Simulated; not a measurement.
The numbers below are computed, except where a source is named.
Ionisation ladder of iridium, from Ir I to Ir XXII. Each ion is in the ground configuration listed by NIST, and IE = E(next ion) - E(this ion). Level of theory: non-relativistic Kohn-Sham, PBE, spin-polarised, spherical densities, point nucleus; open shells are filled with parallel spins first (spin-orbit coupling, left out, can overturn this in heavy ions); relativity is left out, which matters for an element this heavy (a radial shooting solver on a logarithmic mesh with Libxc functionals).

species            configuration  E (hartree)  IE, Delta-SCF (eV)  -e(HOMO) (eV)     HOMO  IE, NIST (eV)       kind  error (eV)
Ir I           [Xe] 4f14 5d7 6s2  -16809.8183               7.575          4.722  6s down          8.967       exp.      -1.392
Ir II          [Xe] 4f14 5d7 6s1  -16809.5399              15.645         12.192    6s up           17.0  semi-emp.      -1.355
Ir III             [Xe] 4f14 5d7  -16808.9649              29.949         23.976  5d down             28     theory      +1.949
Ir IV              [Xe] 4f14 5d6  -16807.8643              42.544         36.095  5d down             40     theory      +2.544
Ir V               [Xe] 4f14 5d5  -16806.3009              60.435         53.230    5d up             57     theory      +3.435
Ir VI              [Xe] 4f14 5d4  -16804.0799              75.329         67.766    5d up             72     theory      +3.329
Ir VII             [Xe] 4f14 5d3  -16801.3116              90.875         83.001    5d up             89     theory      +1.875
Ir VIII            [Xe] 4f14 5d2  -16797.9720              106.99         98.843    5d up            105     theory        +2.0
Ir IX              [Xe] 4f14 5d1  -16794.0403              123.58         115.21    5d up            123  semi-emp.        +0.9
Ir X                   [Xe] 4f14  -16789.4988              192.07         182.27       5p            195  semi-emp.        -2.7
Ir XI     [Kr] 4d10 4f14 5s2 5p5  -16782.4405              211.80         201.90  5p down            217     theory        -5.2
Ir XII    [Kr] 4d10 4f14 5s2 5p4  -16774.6571              231.69         221.72  5p down            240     theory        -8.3
Ir XIII   [Kr] 4d10 4f14 5s2 5p3  -16766.1428              257.01         246.56    5p up            264     theory        -7.0
Ir XIV    [Kr] 4d10 4f14 5s2 5p2  -16756.6979              277.99         267.48    5p up            303     theory       -25.0
Ir XV     [Kr] 4d10 4f14 5s2 5p1  -16746.4818              299.07         288.52    5p up            329     theory       -29.9
Ir XVI        [Kr] 4d10 4f14 5s2  -16735.4911              384.50         342.84       5s            356     theory       +28.5
Ir XVII       [Kr] 4d10 4f13 5s2  -16721.3610              424.00         370.39  5s down            407     theory       +17.0
Ir XVIII      [Kr] 4d10 4f12 5s2  -16705.7794              410.15         398.63  5s down            445     theory       -34.8
Ir XIX        [Kr] 4d10 4f12 5s1  -16690.7065              436.72         424.95    5s up            472     theory       -35.3
Ir XX             [Kr] 4d10 4f12  -16674.6575              523.94         502.70  4f down            510     theory       +13.9
Ir XXI            [Kr] 4d10 4f11  -16655.4033              567.18         545.37  4f down            560     theory        +7.2
Ir XXII           [Kr] 4d10 4f10  -16634.5597              611.57         589.19  4f down            610     theory        +1.6

Reference values: NIST Atomic Spectra Database (exp. = measured, semi-emp. = semi-empirical, theory = theoretical value adopted there). Errors are taken from the NIST values before rounding. The ionisation energy per charge of the ion left behind rises most, in proportion, at Ir X ([Xe] 4f14), from 13.731 to 19.207 eV. Against the entries that are not theoretical the mean signed error is -6.0 % and the largest -15.5 %. Relativity is left out here, which matters for elements this heavy. Open shells are spherical and high-spin; term and fine-structure splittings are not resolved. Where the value falls from one ion to the next, the NIST configurations are not the lowest of this model.

Time and hardware: 23 timed runs behind this needed 0.16 to 0.24 s of wall time each (median 0.2 s), on one thread (processor not recorded).
